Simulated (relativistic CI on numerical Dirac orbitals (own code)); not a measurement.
# Am⁶⁺: 6s photoemission

Computed with this model: Dirac-Coulomb-Breit CI, orbitals from a KLI potential per configuration, a model potential for QED, valence Slater integrals scaled by 0.8, multiplet model of photoemission in the sudden approximation; configurations [Rn] 5f3 → [Xe] 4f14 5d10 5f3 6s 6p6; 300 K; Lorentzian 1.4 eV and Gaussian 0.6 eV FWHM. Energies are those of the free ion, without screening or charge transfer. The energies are binding energies and can lie tens of eV above those of solids. Without intra-shell correlation the exchange splitting of an s hole comes out too large, often by half or more. S is read from ⟨S²⟩ = S(S + 1).

free ion: ground-state S = 1.35, centroid 134.11 eV. Peaks (eV, height): 133.4 (100), 135.8 (37).

Strongest unbroadened transitions for free ion:

| Energy (eV) | Relative strength |
| --- | --- |
| 133.19 | 100.0 |
| 133.75 | 67.6 |
| 135.61 | 22.6 |
| 135.83 | 0.5 |
| 136.29 | 0.3 |
| 136.41 | 28.0 |
| 136.71 | 0.4 |
| 136.90 | 4.2 |
| 137.52 | 1.2 |
| 137.81 | 0.0 |
| 138.50 | 0.0 |
| 138.61 | 0.1 |
| 138.63 | 0.0 |
| 139.05 | 0.1 |
| 139.06 | 0.0 |
